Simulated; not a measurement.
Question: The mean radii <r> (bohr) of the occupied orbitals of an atom or ion are listed with their occupations. Calculated with a radial shooting solver on a logarithmic mesh with Libxc functionals: scalar-relativistic Kohn-Sham, SCAN, spin-polarised, spherical densities, finite nucleus; meta-GGA in the generalised Kohn-Sham scheme; Fermi nuclear charge, rms radius of each element as measured or else 0.836 A^(1/3) + 0.57 fm.

orbital  occ.       <r>
1s up       1  0.009298
1s down     1  0.009298
2s up       1   0.03908
2s down     1   0.03908
2p up       3   0.04012
2p down     3   0.04012
3s up       1    0.1024
3s down     1    0.1024
3p up       3    0.1131
3p down     3    0.1131
3d up       5    0.1048
3d down     5    0.1048
4s up       1    0.2185
4s down     1    0.2185
4p up       3    0.2476
4p down     3    0.2476
4d up       5    0.2561
4d down     5    0.2561
4f up       7    0.2426
4f down     7    0.2426
5s up       1    0.4300
5s down     1    0.4301
5p up       3    0.4998
5p down     3    0.4999
5d up       5    0.5611
5d down     5    0.5611
6s up       1    0.8644
6s down     1    0.8634
5f up       7    0.6550
5f down     7    0.6543
6p up       3     1.076
6p down     3     1.075
6d up       5     1.444
6d down     4     1.432
7s up       1     2.031
7s down     1     1.975
7p up       3     2.866
7d up       1     7.979

Name the element and its charge. Open shells, if any, are filled with parallel spins first.

Answer: Z = 115, moscovium, charge 0: Mc in [Rn] 5f14 6d9 7s2 7p3 7d1. The 1s radius gives Z: for a bare nucleus <r> = (2 gamma + 1)/(2Z) with gamma = sqrt(1 - (Z/c)^2), 0.009077 bohr for Z = 115, and screening makes it slightly larger (0.009298 here). The occupations add up to 115, and the charge is Z minus that.

Time and hardware: the run behind this took 0.57 s on one thread (processor not recorded).
